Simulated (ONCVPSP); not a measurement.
## Bk (Z = 97): one change to an ONCV potential, before and after

```json
{"Element": "berkelium", "Generator": "ONCVPSP 4.0.1", "Type": "optimised norm-conserving Vanderbilt (ONCV)", "Functional": "PBE", "Relativity": "fully relativistic", "Frozen core": "[Xe] 4f14 5d10", "Valence charge": "19", "Reference configuration": "5f9 6s2 6p6 7s2", "Partial waves": "6s+7s: rc 2.05 bohr, ncon 4, nbas 7, qcut 6.8 1/bohr, 3 projectors, debl 2.4 Ha; 6p: rc 2.60 bohr, ncon 4, nbas 9, qcut 5.2 1/bohr, 2 projectors, debl 3.2 Ha; d scattering state at 0.1 Ha: rc 2.10 bohr, ncon 4, nbas 7, qcut 5 1/bohr, 2 projectors, debl 2.9 Ha; 5f: rc 1.55 bohr, ncon 4, nbas 9, qcut 12.5 1/bohr, 2 projectors, debl 3.2 Ha", "Local potential": "polynomial inside 1.10 bohr (lpopt 5, dvloc0 3 Ha)", "Core correction": "Teter function, fcfact 2.75, rcfact 1.55"}
```

Open shells are filled in proportion to 2j + 1.

In the d channel the program set the typed energies aside and used 0.050, 2.950 Ha (j = l + 1/2; the other j can differ).

Change: local potential polynomial inside 1.10 bohr (lpopt 5, dvloc0 -3 Ha).

Cutoffs: the cutoffs (Ha) at which the residual kinetic energy of the hardest occupied pseudo-wave falls to 1 and 0.1 mHa per electron; they do not see the model core or the augmentation charge, which bear on the density cutoff. Errors are all-electron minus pseudo energies relative to the spin-unpolarised reference configuration.

Problem. How do hardness, ghosts and transferability respond?

Solution. The potential gets neither clearly harder nor softer (55 Ha and 62 Ha → 55 Ha and 62 Ha); the bound ghosts move from s to p, s; the lowest positive-energy flag moves from p3/2 at 14.6 eV to d5/2 at 67.4 eV; the errors of the 3 common tests hardly move; the range in which the p3/2 phases agree widens (upper end 0.4 → 4.8); the range in which the p1/2 phases agree narrows (upper end 4.5 → -0.4). In the separable form a ghost depends on how the local part lies against the semilocal potential of the channel, so the choice of the local part can create or remove one.

```csv
quantity,base,changed
"cutoff, loose",55 Ha,55 Ha
"cutoff, tight",62 Ha,62 Ha
bound ghosts,s,"s, p3/2, p1/2"
GHOST(+) flags under 300 eV,"p3/2 at 14.6 eV, p1/2 at 64.5 eV, d5/2 at 127.5 eV, d3/2 at 138.4 eV","d5/2 at 67.4 eV, d3/2 at 83.5 eV"
tests with a reliable result,3 of 4,3 of 4
"error for 5f9 6s2 6p6 7s1, meV [ΔE 6.55 eV]",+0.9,+0.9
"error for 5f9 6s2 6p6 7s0, meV [ΔE 18.74 eV]",+0.7,+0.6
"error for 5f8 6s2 6p6 7s2, meV [ΔE 9.10 eV]",+20,+20
s: phases at 2.08 bohr within 0.05 rad from the reference energy up to (Ha; the scan ends near 5),to the end of the scan,to the end of the scan
p3/2: phases at 2.65 bohr within 0.05 rad from the reference energy up to (Ha; the scan ends near 5),0.4,4.8
p1/2: phases at 2.65 bohr within 0.05 rad from the reference energy up to (Ha; the scan ends near 5),4.5,-0.4
d5/2: phases at 2.13 bohr within 0.05 rad from the reference energy up to (Ha; the scan ends near 5),4.0,4.5
d3/2: phases at 2.13 bohr within 0.05 rad from the reference energy up to (Ha; the scan ends near 5),4.0,4.1
f7/2: phases at 1.57 bohr within 0.05 rad from the reference energy up to (Ha; the scan ends near 5),to the end of the scan,to the end of the scan
f5/2: phases at 1.57 bohr within 0.05 rad from the reference energy up to (Ha; the scan ends near 5),to the end of the scan,to the end of the scan
"rms error of d²Exc/dni dnj with the model core, mHa",2.72,2.72
```

 A true bound ghost makes a file unfit for plane-wave use even where its test errors are small: the radial tests pick states by their node count and pass the ghost by.

Time and hardware: two timed runs behind this needed 11 s of wall time each, on one thread (processor not recorded).
